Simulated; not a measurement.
Question: Name a neutral molecule of Al, C, Si and H with size of the dipole moment (ωB97M-V/def2-TZVPP) between 0.90 and 1.20 D and HOMO energy (B3LYP/def2-TZVPP) between -7.10 and -6.80 eV (PBE0-D4/def2-TZVP geometry).

Answer: `[AlH2]/[CH]=C1/C[SiH2]1` (1.16 D, -6.86 eV); `CC[SiH2][AlH2]` (0.90 D, -7.06 eV); `C[CH2][AlH][SiH3]` (1.13 D, -7.01 eV); `C[SiH](C)[AlH2]` (1.02 D, -6.82 eV); `C[CH]([AlH2])[AlH][SiH3]` (1.15 D, -6.88 eV). Other molecules can fit too; these were computed, each in one conformer that needn't be the lowest.

B3LYP here is the variant with VWN-RPA as its local correlation; programs differ in this.

Wall time of a run on species here: PBE0-D4/def2-TZVP vibrational analysis, 3.6 min. It ran on 4 threads (processor not recorded). Development build of the program.
